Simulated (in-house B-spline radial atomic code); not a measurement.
Radial electron density of the curium ion Cm³⁺, [Rn] 5f7. Method: Dirac-Hartree-Fock, average of configuration, Fermi nucleus of rms radius 5.81532 fm. Calculated with a B-spline radial code for spherical atoms.

Columns: r (bohr), 4πr²n(r) (electrons per bohr), bar.

```
0.000259    4.508 #
0.000323    6.238 #
0.000401    8.503 ##
0.000499    11.54 ###
0.000621    15.54 ####
0.000773    20.78 #####
0.000962    27.51 ######
  0.0012    36.17 ########
 0.00149    46.72 ###########
 0.00185    59.49 ##############
  0.0023    74.55 #################
 0.00287    91.74 #####################
 0.00357    109.6 ##########################
 0.00444    126.9 ##############################
 0.00552    141.3 #################################
 0.00687    150.4 ###################################
 0.00855    152.5 ####################################
  0.0106    147.6 ###################################
  0.0132    138.8 #################################
  0.0165    132.9 ###############################
  0.0205    137.6 ################################
  0.0255    154.9 ####################################
  0.0317      177 #########################################
  0.0395    187.9 ############################################
  0.0491    177.3 ##########################################
  0.0611    157.1 #####################################
   0.076    154.5 ####################################
  0.0946    174.9 #########################################
   0.118    182.6 ###########################################
   0.146    152.5 ####################################
   0.182    118.6 ############################
   0.227    124.5 #############################
   0.282    135.3 ################################
   0.351    105.2 #########################
   0.437    62.31 ###############
   0.543    46.28 ###########
   0.676    42.79 ##########
   0.841    32.67 ########
    1.05    21.42 #####
     1.3    14.73 ###
    1.62    9.384 ##
    2.02    4.585 #
    2.51     1.57 
    3.12   0.3458 
    3.88  0.04498 
    4.83 0.003103 
    6.01 0.0001039
```

On this grid the curve has 4 maxima, near 0.00855, 0.0395, 0.118, 0.282 bohr.

The 5f7/2 radial function P(r) = rR(r), positive near the nucleus, with its small component Q(r) (sign convention: Q ≈ (P' + κP/r)/2c):

| r (bohr) | P | Q |
| --- | --- | --- |
| 0.0205 | 0.001925 | -0.000158 |
| 0.0317 | 0.008407 | -0.0006705 |
| 0.0491 | 0.03271 | -0.002508 |
| 0.076 | 0.1064 | -0.007778 |
| 0.118 | 0.2696 | -0.01864 |
| 0.182 | 0.4636 | -0.03069 |
| 0.282 | 0.4158 | -0.02996 |
| 0.437 | -0.1266 | -0.009766 |
| 0.676 | -0.8077 | 0.01135 |
| 1.05 | -0.9599 | 0.01472 |
| 1.62 | -0.6182 | 0.007759 |
| 2.51 | -0.2414 | 0.00238 |
| 3.88 | -0.04919 | 0.0004021 |
| 6.01 | -0.003295 | 2.387e-05 |

A run of the calculation behind this took 2.3 s on one thread (processor not recorded).
